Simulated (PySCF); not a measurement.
C5H4O2, SMILES C=C=C1OCC1=O. Heavy atoms are numbered as in [CH2:1]=[C:2]=[C:3]1[O:4][CH2:5][C:6]1=[O:7]. Hydrogens are named by the atom that carries them.

The structure is a stationary point at PBE0-D3(BJ)/def2-SVP. The structure was generated by enumeration, and PubChem lists no compound with its InChIKey, so it may never have been made.

These are PBE/def2-TZVP in PySCF values and carry that method's errors.

Atomic charges (e), one atom of each kind:

| atom | IAO | meta-Löwdin | Löwdin |
|---|---|---|---|
| C1 (CH2) | -0.31 | -0.25 | -0.16 |
| C2 | 0.00 | -0.01 | -0.05 |
| C3 | 0.08 | 0.08 | -0.25 |
| O4 | -0.34 | -0.32 | 0.26 |
| C5 (CH2) | -0.13 | -0.07 | -0.23 |
| C6 | 0.35 | 0.33 | -0.32 |
| O7 | -0.34 | -0.34 | 0.19 |
| H on C1 | 0.18 | 0.15 | 0.14 |
| H on C5 | 0.17 | 0.14 | 0.13 |

Task: Give the Mayer and Wiberg (Löwdin basis) orders of the bonds. (An estimate is asked for; the answer gives what the named calculation found.)

Result: 
```
bond   Mayer  Wiberg
-----  -----  ------
C1–C2   1.92    2.17
C2–C3   1.78    1.87
C3–O4   1.10    1.48
O4–C5   1.02    1.36
C3–C6   0.94    1.11
C5–C6   1.01    1.13
C6–O7   2.18    2.76
```
